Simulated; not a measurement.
All-electron atom: the hassium ion Hs+ in [Rn] 5f14 6d4.5 7s2 7p0.5 (fractional occupations, a model configuration). Calculated with a radial shooting solver on a logarithmic mesh with Libxc functionals: non-relativistic Kohn-Sham, LDA (Slater exchange, Perdew-Wang correlation), spin-polarised, spherical densities, point nucleus; open shells are filled with parallel spins first (spin-orbit coupling, left out, can overturn this in heavy ions); relativity is left out, which matters for an element this heavy.

Normalised radial functions P(r) = r R(r), r in bohr:

```
   r/bohr * 7p up (the largest magnitude, 0.603, reaches the edge; | marks zero)
0.0007584                             *
  0.00089                             *
 0.001044                             *
 0.001226                             *
  0.00145                             *
 0.001701                             *
 0.001997                             *
 0.002343                             *
  0.00275                             *
 0.003253                             *
 0.003817                             *
 0.004479                             *
 0.005257                             *
 0.006218                             |*
 0.007297                             |*
 0.008563                             |*
  0.01005                             |*
  0.01179                             | *
  0.01395                             | *
  0.01637                             | *
  0.01921                             |  *
  0.02254                             |  *
  0.02667                             |  *
   0.0313                             |  *
  0.03673                             |  *
   0.0431                             | *
  0.05058                             |*
  0.05983                            *|
  0.07021                           * |
  0.08239                         *   |
  0.09669                         *   |
   0.1144                         *   |
   0.1342                           * |
   0.1575                             |*
   0.1848                             |   *
   0.2169                             |     *
   0.2566                             |    *
   0.3011                             | *
   0.3534                           * |
   0.4147                       *     |
   0.4905                     *       |
   0.5756                       *     |
   0.6755                            *|
   0.7927                             |     *
   0.9303                             |          *
      1.1                             |            *
    1.291                             |          *
    1.515                             |    *
    1.778                         *   |
    2.104               *             |
    2.469       *                     |
    2.897   *                         |
      3.4  *                          |
     3.99     *                       |
     4.72          *                  |
    5.539                *            |
      6.5                     *       |
    7.627                         *   |
    9.023                           * |
    10.59                            *|
    12.43                             *
```

7p up: eigenvalue -8.555 eV, 5 radial nodes at r = 0.0550, 0.149, 0.327, 0.692, 1.65 bohr, <r> = 3.71 bohr, 90 % of the charge inside 5.37 bohr.

The calculation behind this took 0.32 s on one thread (processor not recorded).
